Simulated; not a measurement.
Reactions of C₂H₇GeNO (`C[C](=N)[GeH2][OH]`).

Computed with an electronic-structure code on PBE0-D4/def2-TZVP structures; ΔE is electronic, products minus reactants. CBS: MP2 limit from def2 TZ/QZ plus the TZ coupled-cluster correction, frozen cores. This one scheme is used for every species. DFT in def2-TZVPP. For Br, Ge, Se outer-core shells are correlated without core-valence functions, which leaves a few kJ/mol of doubt a bond. Scalar relativity is left out up to krypton. One conformer a species, not always the lowest.

```tsv
reaction	PBE0-D4 (kcal/mol)	ωB97X-V (kcal/mol)	r2SCAN-D4 (kcal/mol)	B2PLYP (kcal/mol)	CCSD(T)/CBS(def2) (kcal/mol)
`C[C](=N)[GeH2][OH]` + `O[SiH](O)O` → `[OH][GeH2][O][SiH](O)O` + `CC=N`	-16.8	-19.0	-17.8	-18.7	-17.7
`C[C](=N)[GeH2][OH]` + `[BH2][GeH2][Br]` → `[OH][GeH2][Br]` + `[BH2][GeH2][C](C)=N`	-0.5	0.2	-1.2	-0.2	-0.3
`C[C](=N)[GeH2][OH]` + `NCF` → `[OH][GeH2][NH]CF` + `CC=N`	-6.2	-7.9	-6.7	-7.7	-7.3
`C[C](=N)[GeH2][OH]` + H₂S → `[OH][GeH2][SH]` + `CC=N`	-16.6	-16.2	-16.4	-16.6	-15.2
`C[C](=N)[GeH2][OH]` + CH₃OH → `COC(C)=N` + `[OH][GeH3]`	-6.5	-7.6	-7.5	-6.3	-4.0
`C[C](=N)[GeH2][OH]` + `N[SiH](O)Cl` → `[OH][GeH2][NH][SiH](O)Cl` + `CC=N`	-10.4	-11.5	-10.4	-11.0	-11.1
`C[C](=N)[GeH2][OH]` + HBr → `[OH][GeH2][Br]` + `CC=N`	-24.6	-24.8	-24.5	-25.2	-23.4
`C[C](=N)[GeH2][OH]` + `N[SiH](O)O` → `[OH][GeH2][NH][SiH](O)O` + `CC=N`	-11.3	-12.5	-11.5	-11.9	-11.9
`C[C](=N)[GeH2][OH]` + `CSCF` → `C[S][GeH2][OH]` + `CC(=N)CF`	-20.3	-20.0	-20.0	-19.8	-19.6
`C[C](=N)[GeH2][OH]` + dimethyl selenide → `C[C](=N)[GeH3]` + `C[Se]CO`	24.4	25.6	25.4	26.7	26.5
```

Largest T1 diagnostic: 0.014, for `[BH2][GeH2][C](C)=N`.

Wall-clock times of runs on species here (2 to 13 atoms): PBE0-D4/def2-TZVPP single point (25 runs), 0.25 to 12 s each on 2 to 4 threads, plus one NVIDIA H100 GPU for 4 of the runs; PBE0-D4/def2-TZVP vibrational analysis (16 runs), 2.9 s to 3.1 min each on 2 to 4 threads. They ran on various AMD EPYC, Arm Neoverse and Intel Xeon processors (where recorded). Some hosts and some GPUs were shared, so the times are rough. The program was a development build.
